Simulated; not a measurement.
C2H7InO (`OC[CH2][InH2]`), 11 atoms. The species carries charge 0 and has multiplicity 1. Correlated methods include outer-core shells of In, which these sets cover unevenly. In takes the def2 core potential. All runs use 4 threads of a server CPU on a shared host. Correlated methods freeze the cores.

(1) How many basis functions does each run have, and how long does it take? RHF-MP2/def2-QZVPP energy; RKS PBE0-D4/def2-TZVP relaxation (13 steps); RKS ωB97M-V/def2-QZVPP energy; RKS PBE0-D4/def2-QZVPP energy; RKS PBE0-D4/def2-SVP energy; RKS PBE0-D4/def2-TZVP frequencies; RKS B2PLYP (frozen core)/def2-TZVPP energy; RHF-CCSD(T)/def2-SVP energy; RKS ωB97M-V/def2-TZVPP energy and forces; RKS ωB97M-V/def2-SVP energy; RKS PBE-D4/def2-TZVPP energy and forces; RKS PBE-QIDH (frozen core)/def2-TZVPP energy. (Estimate.)

Results:

(1) Computed: Other jobs shared the machine, so times are rough.

```csv
level,job,functions,wall time,peak host memory (GiB)
RKS PBE0-D4/def2-SVP,energy,103,2 s,0.23
RKS ωB97M-V/def2-SVP,energy,103,5.5 s,0.33
RKS PBE-D4/def2-TZVPP,energy and forces,241,7 s,0.3
RKS PBE-QIDH (frozen core)/def2-TZVPP,energy,241,11 s,0.69
RKS B2PLYP (frozen core)/def2-TZVPP,energy,241,11 s,0.68
RHF-CCSD(T)/def2-SVP,energy,103,12 s,0.54
RKS PBE0-D4/def2-QZVPP,energy,463,13 s,1.5
RKS ωB97M-V/def2-TZVPP,energy and forces,241,18 s,0.87
RKS ωB97M-V/def2-QZVPP,energy,463,28 s,1.9
RHF-MP2/def2-QZVPP,energy,463,32 s,2.9
RKS PBE0-D4/def2-TZVP,relaxation (13 steps),185,96 s,0.49
RKS PBE0-D4/def2-TZVP,frequencies,185,4.7 min,0.49
```

Hardware for the timed runs behind this: 4 threads of Arm Neoverse V2. The machines were shared with other jobs. The program was a development build.
